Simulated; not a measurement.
Values are calculated unless marked as measured or tabulated.
Nd27+, 33 electrons, occupied as [Ar] 3d10 4s2 4p2 5s1 (not the ground configuration).

Level of theory: scalar-relativistic Kohn-Sham, BLYP, spin-unpolarised, spherical densities, finite nucleus; Fermi nuclear charge, rms radius 4.9123 fm (a radial shooting solver on a logarithmic mesh with Libxc functionals).

Energy parts (eV):
part                      energy
total                 -251761.25
kinetic                268570.33
electron-nucleus      -579694.71
Hartree                 64512.96
exchange-correlation    -5149.83

Orbitals (lengths in bohr, moments of r in powers of bohr; <r^-3> diverges for s and p1/2):
| orbital | occ. | eigenvalue (eV) | <r> | <r^-3> | <1/r> |
|---|---|---|---|---|---|
| 1s | 2 | -44344.20 | 0.02363 | - | 66.04 |
| 2s | 2 | -7946.487 | 0.1008 | - | 15.28 |
| 2p | 6 | -7205.794 | 0.08864 | 9046 | 14.41 |
| 3s | 2 | -2400.712 | 0.2631 | - | 5.640 |
| 3p | 6 | -2166.631 | 0.2603 | 1899 | 5.340 |
| 3d | 10 | -1847.963 | 0.2363 | 261.7 | 5.079 |
| 4s | 2 | -1067.868 | 0.5442 | - | 2.653 |
| 4p | 2 | -981.4884 | 0.5581 | 566.1 | 2.517 |
| 5s | 1 | -602.0047 | 0.9416 | - | 1.528 |

The highest occupied level is 5s at -602.00 eV. Summed over all electrons, <r^2> = 3.724 bohr^2, which gives a Langevin (diamagnetic) susceptibility term of -2.95 x 10^-6 cm^3/mol. The density falls to 0.001 e/bohr^3 at r = 1.73 bohr.

The calculation behind this needed 0.09 s (wall time) on one thread (processor not recorded).
